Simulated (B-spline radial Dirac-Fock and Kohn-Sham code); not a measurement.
# Form factor and incoherent scattering function of Am⁷²⁺

System: americium as Am⁷²⁺ in the configuration [Ar] 3d5.

Input file task.json (cfg lists n, l and occupation; rrms is the nuclear radius in fm):

```json
{"items": [{
  "Z": 95,
  "q": 72,
  "cfg": [[1, 0, 2], [2, 0, 2], [2, 1, 6], [3, 0, 2], [3, 1, 6], [3, 2, 5]],
  "A": 243,
  "rrms": 5.9048,
  "do": ["scatter"],
  "s": [0.0, 0.07, 0.08, 0.1, 0.13, 0.15, 0.19, 0.23, 0.28, 0.34, 0.41, 0.5, 0.61, 0.74, 0.9, 1.1, 1.34, 1.64, 1.99, 2.43, 2.96, 3.6, 4.39],
  "pz": [0, 0.1, 0.15, 0.21, 0.31, 0.45, 0.65, 0.95, 1.4, 2.0, 2.9, 4.2, 6.1, 8.9, 13.0, 19.0, 27.0, 40.0, 58.0, 84.0, 120.0],
  "hv_scatter": [2000, 10000, 17479.3, 20000, 30000, 50000, 500000, 1000000]
}]}
```

Run with: `python xray_run.py task.json out`

Model: Dirac-Fock orbitals of the configuration average with a finite nucleus. Program: a radial atomic solver. f₀ is the Fourier transform of the spherical electron density, S the Waller-Hartree incoherent function, and s = sin θ/λ.

| s (Å⁻¹) | f₀ | S |
| --- | --- | --- |
| 0 | 23.000 | 0.000 |
| 0.07 | 22.990 | 0.010 |
| 0.08 | 22.986 | 0.013 |
| 0.1 | 22.979 | 0.020 |
| 0.13 | 22.964 | 0.034 |
| 0.15 | 22.952 | 0.045 |
| 0.19 | 22.923 | 0.072 |
| 0.23 | 22.888 | 0.106 |
| 0.28 | 22.834 | 0.156 |
| 0.34 | 22.755 | 0.230 |
| 0.41 | 22.645 | 0.333 |
| 0.5 | 22.475 | 0.491 |
| 0.61 | 22.225 | 0.723 |
| 0.74 | 21.873 | 1.047 |
| 0.9 | 21.361 | 1.513 |
| 1.1 | 20.614 | 2.183 |
| 1.34 | 19.588 | 3.085 |
| 1.64 | 18.165 | 4.304 |
| 1.99 | 16.404 | 5.769 |
| 2.43 | 14.203 | 7.551 |
| 2.96 | 11.795 | 9.486 |
| 3.6 | 9.460 | 11.446 |
| 4.39 | 7.490 | 13.350 |

f₀ starts at the number of electrons, 23, and has fallen to half at s ≈ 3.04 Å⁻¹. The sum of ⟨r²⟩ over the electrons is 0.2895 bohr².

Values without a named source are computed, but for edge energies of neutral atoms, which are taken from tables.
